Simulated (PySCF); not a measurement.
Magnetic shielding above rings: a mixed set.

NICS = −σ at a ghost point: NICS(0) at the centroid of the ring atoms, NICS(1) 1 Å to either side along the normal of their mean plane, zz for the tensor component along that normal. Level: GIAO PBE0/pcSseg-1 (PySCF, non-relativistic, gas phase) on the GFN2-xTB geometries, one conformer each. Atom numbers follow the mapped SMILES.

**Question.** Order these rings by mean NICS(1)zz, lowest (most negative) first (ppm).
A. ring C4–C5–C6–C7–C8–C9 in `[O:1]=[C:2]([F:3])[c:4]1[cH:5][cH:6][cH:7][cH:8][c:9]1[C:10]([F:11])([F:12])[F:13]`
B. ring C2–C3–C4 in `[NH2:1][CH:2]1[CH2:3][CH2:4]1`
C. ring P3–C5–C6–C7 in `[CH3:1][N:2]=[P@@:3]1([CH3:4])[CH2:5][CH2:6][C@@H:7]1[CH3:8]`
D. ring C3–C4–C5–Si6–O7 in `[SiH3:1][CH2:2][C@H:3]1[CH2:4][CH2:5][SiH2:6][O:7]1`
E. ring C5–C6–Si7 in `[SiH3:1][CH2:2][CH2:3][O:4][C@H:5]1[CH2:6][SiH2:7]1`
F. ring C4–C5–C6–C7 in `[SiH3:1][O:2][SiH2:3][CH:4]1[CH2:5][CH2:6][CH2:7]1`
G. ring C2–C3–C4–S8–C9 in `[CH3:1][c:2]1[cH:3][c:4]([C:5](=[O:6])[F:7])[s:8][c:9]1[CH3:10]`

**Answer.** A (-27.7), G (-22.4), B (-21.1), E (-16.2), D (-3.1), C (0.1), F (4.6).

```tsv
SMILES	ring	NICS(0)	NICS(1)	NICS(1)zz	HOMA	rms pucker (Å)	ring atoms with four or more neighbours
O=C(F)c1ccccc1C(F)(F)F	6-membered carbocycle; formal bonds all aromatic	-9.0	-11.5	-27.7	0.98	0.00	0
Cc1cc(C(=O)F)sc1C	5-membered ring with S; formal bonds all aromatic	-11.3	-10.7	-22.4	0.88	0.00	0
NC1CC1	3-membered carbocycle; formal bonds all single	-41.4	-8.4	-21.1	–	0.00	3
[SiH3]CCO[C@H]1C[SiH2]1	3-membered ring with Si; formal bonds all single	-24.3	-8.0	-16.2	–	0.00	3
[SiH3]C[C@H]1CC[SiH2]O1	5-membered ring with O and Si; formal bonds all single	-6.1	-3.3	-3.1	–	0.16	4
CN=[P@@]1(C)CC[C@@H]1C	4-membered ring with P; formal bonds all single	-4.3	-2.8	0.1	–	0.12	4
[SiH3]O[SiH2]C1CCC1	4-membered carbocycle; formal bonds all single	1.3	0.3	4.6	–	0.08	4
```

NICS(0) gives another order. The isotropic NICS(1) gives the same order. HOMA uses Krygowski's 1993 parameters; it is left out where a ring has a four-coordinate atom, a triple bond, no multiple bond or a kind of bond without parameters. NICS(1) and NICS(1)zz are means over the two faces.

Run times: 7 timed runs behind this (PBE0/pcSseg-1 NMR shielding; inputs of 11 to 22 atoms) took 5.5 s to 3.4 min of wall time each (median 58 s), on one thread of various Arm Neoverse processors (where recorded). Some machines were shared with other jobs, which can slow a run.
